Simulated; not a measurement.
Reactions of `C=C[Si](F)(Cl)Cl`.

Gas-phase electronic energies from the program, PBE0-D4/def2-TZVP geometries. CBS: MP2 limit from def2 TZ/QZ plus the TZ coupled-cluster correction, frozen cores. This one scheme is used for every species. Functionals use def2-TZVPP. One conformer a species, not always the lowest.

```json
{"reaction": "`C=C[Si](F)(Cl)Cl` + `S[SiH2]Cl` → `F[Si](Cl)(Cl)S[SiH2]Cl` + ethylene", "CCSD(T)/CBS(def2) (kJ/mol)": "-49"}
{"reaction": "`C=C[Si](F)(Cl)Cl` + `N[SiH2]F` → `F[SiH2]N[Si](F)(Cl)Cl` + ethylene", "CCSD(T)/CBS(def2) (kJ/mol)": "-60"}
{"reaction": "`C=C[Si](F)(Cl)Cl` + `OB(O)Cl` → `C=COB(O)Cl` + `F[SiH](Cl)Cl`", "CCSD(T)/CBS(def2) (kJ/mol)": "?"}
{"reaction": "`C=C[Si](F)(Cl)Cl` + ethanol → `C=COCC` + `F[SiH](Cl)Cl`", "CCSD(T)/CBS(def2) (kJ/mol)": "53"}
```

(1) Fill in the missing values. (Best estimate.)

Largest T1 diagnostic: 0.012, for `C=COB(O)Cl`.

## Answers

(1) Computed: `C=C[Si](F)(Cl)Cl` + `OB(O)Cl` → `C=COB(O)Cl` + `F[SiH](Cl)Cl`: +81.1 kJ/mol.

Wall-clock times of runs on species here: PBE0-D4/def2-TZVP vibrational analysis (9 runs), 12 s to 4 min each. They ran on 2 to 4 threads of various AMD EPYC, Arm Neoverse and Intel Xeon processors (where recorded), plus one NVIDIA H100 GPU for one of the runs. Some shared hosts and GPUs; development build.
